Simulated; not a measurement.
Gas-phase electronic energies from the program, PBE0-D4/def2-TZVP geometries. CCSD(T)/CBS adds triple-zeta CCSD(T) − MP2 to the extrapolated MP2 energy (def2 sets, frozen cores). This one scheme is used for every species. Functionals use def2-TZVPP. Each species was taken in one conformer, which may not be the lowest.

Consider the ligand exchange at a B–C bond: `BOCBS` + H–F → `FBS` + `BOC`.

```csv
level,ΔE (kcal/mol)
PBE-D4,-28.6
ωB97X-V,-30.7
B2PLYP,-32.0
PBE,-30.2
PBE0,-30.2
HF/def2-QZVPP,-36.2
MP2/def2-QZVPP,-28.6
SCS-MP2/def2-QZVPP,-30.2
```

(1) What does CCSD(T)/CBS give? (Estimate.)

Largest T1 diagnostic among the species: 0.015.

Results:

(1) The program gave: -28.7 kcal/mol. The listed levels differ from it by 0.1, -2.0, -3.3, -1.5, -1.5, -7.5, 0.1, -1.5 kcal/mol.

The D4 term adds +2.5 kcal/mol with B3LYP and +1.4 kcal/mol with PBE0; it sums over pairs of atoms, weighted by their polarisabilities, and B3LYP, whose exchange is more repulsive, gets the larger term. In def2-TZVPP, CCSD(T) changes the Hartree–Fock value by +6.4 kcal/mol (the triples alone add +0.7 kcal/mol) and MP2 changes it by +7.0 kcal/mol.

B3LYP here is the variant with VWN-RPA as its local correlation; programs differ in this.

CCSD(T)/CBS has its own doubt, a few kJ/mol and more with outer-core shells, so smaller differences from it don't rank the levels.

Wall-clock times of runs on species here (2 to 11 atoms): PBE-D4/def2-TZVPP single point (4 runs), 0.2 to 2.6 s each on 2 to 4 threads; CCSD(T)/def2-QZVPP single point (2 runs), 0.75 s to 3.1 min each on 2 threads. They ran on Arm Neoverse V1 or Intel Xeon Platinum 8488C (where recorded). Some hosts were shared with other jobs. The program was a development build.
